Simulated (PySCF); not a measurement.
# Spinor energies of Hs⁷¹⁺ (hassium, charge +71)

Start: [Kr] 4d1; 4d5/2 filled at m_j = +5/2. Calculated with PySCF 2.14 in an uncontracted even-tempered set (15 s from 15 bohr⁻², ratio 2.8; 14 p from 19 bohr⁻², ratio 2.8; 9 d from 19 bohr⁻², ratio 2.8; 3 f from 68 bohr⁻², ratio 3): generalised Hartree-Fock with the X2C-1e Hamiltonian and a Gaussian nucleus; one run each with spin-orbit coupling (SO) screened by Boettger's factors, then bare. This is a chosen level, not necessarily the ground level.

```json
{"spinor shell": "1s1/2", "electrons": "2", "ε, screened SO (eV)": "-178816.6", "ε, bare SO (eV)": "-178804.8", "weight of nominal j (bare SO)": "1.000", "rms radius, bare SO (bohr)": "0.0116"}
{"spinor shell": "2s1/2", "electrons": "2", "ε, screened SO (eV)": "-39653.3", "ε, bare SO (eV)": "-39649.5", "weight of nominal j (bare SO)": "1.000", "rms radius, bare SO (bohr)": "0.0475"}
{"spinor shell": "2p1/2", "electrons": "2", "ε, screened SO (eV)": "-38612.5", "ε, bare SO (eV)": "-38810.7", "weight of nominal j (bare SO)": "1.000", "rms radius, bare SO (bohr)": "0.0388"}
{"spinor shell": "2p3/2", "electrons": "4", "ε, screened SO (eV)": "-29794.4", "ε, bare SO (eV)": "-29758.5", "weight of nominal j (bare SO)": "1.000", "rms radius, bare SO (bohr)": "0.0509"}
{"spinor shell": "3s1/2", "electrons": "2", "ε, screened SO (eV)": "-13852.6", "ε, bare SO (eV)": "-13851.4", "weight of nominal j (bare SO)": "1.000", "rms radius, bare SO (bohr)": "0.121"}
{"spinor shell": "3p1/2", "electrons": "2", "ε, screened SO (eV)": "-13387.7", "ε, bare SO (eV)": "-13435.0", "weight of nominal j (bare SO)": "1.000", "rms radius, bare SO (bohr)": "0.113"}
{"spinor shell": "3p3/2", "electrons": "4", "ε, screened SO (eV)": "-11178.6", "ε, bare SO (eV)": "-11169.2", "weight of nominal j (bare SO)": "1.000", "rms radius, bare SO (bohr)": "0.136"}
{"spinor shell": "3d3/2", "electrons": "4", "ε, screened SO (eV)": "-10504.2", "ε, bare SO (eV)": "-10530.5", "weight of nominal j (bare SO)": "1.000", "rms radius, bare SO (bohr)": "0.116"}
{"spinor shell": "3d5/2", "electrons": "6", "ε, screened SO (eV)": "-10104.5", "ε, bare SO (eV)": "-10088.8", "weight of nominal j (bare SO)": "1.000", "rms radius, bare SO (bohr)": "0.122"}
{"spinor shell": "4s1/2", "electrons": "2", "ε, screened SO (eV)": "-6542.6", "ε, bare SO (eV)": "-6542.2", "weight of nominal j (bare SO)": "1.000", "rms radius, bare SO (bohr)": "0.254"}
{"spinor shell": "4p1/2", "electrons": "2", "ε, screened SO (eV)": "-6336.2", "ε, bare SO (eV)": "-6352.0", "weight of nominal j (bare SO)": "1.000", "rms radius, bare SO (bohr)": "0.245"}
{"spinor shell": "4p3/2", "electrons": "4", "ε, screened SO (eV)": "-5593.4", "ε, bare SO (eV)": "-5590.2", "weight of nominal j (bare SO)": "1.000", "rms radius, bare SO (bohr)": "0.276"}
{"spinor shell": "4d5/2", "electrons": "1", "ε, screened SO (eV)": "-5168.1", "ε, bare SO (eV)": "-5162.6", "weight of nominal j (bare SO)": "1.000", "rms radius, bare SO (bohr)": "0.271"}
```

```json
{"quantity": "E (hartree)", "screened SO": "-38198.18534", "bare SO": "-38211.68299"}
{"quantity": "M_J", "screened SO": "5/2", "bare SO": "5/2"}
{"quantity": "⟨J²⟩", "screened SO": "8.750", "bare SO": "8.750"}
{"quantity": "⟨L²⟩", "screened SO": "6.480", "bare SO": "6.504"}
{"quantity": "⟨S²⟩", "screened SO": "1.230", "bare SO": "1.254"}
```

Each row is a mean over spinors that exchange with the open shell spreads, by up to 23.529 eV (4p3/2).

Breit and QED terms are absent; they matter most for the inner s and p1/2 levels.

Densities and radii are taken from the X2C orbitals without a picture-change correction, which distorts them close to the nucleus.
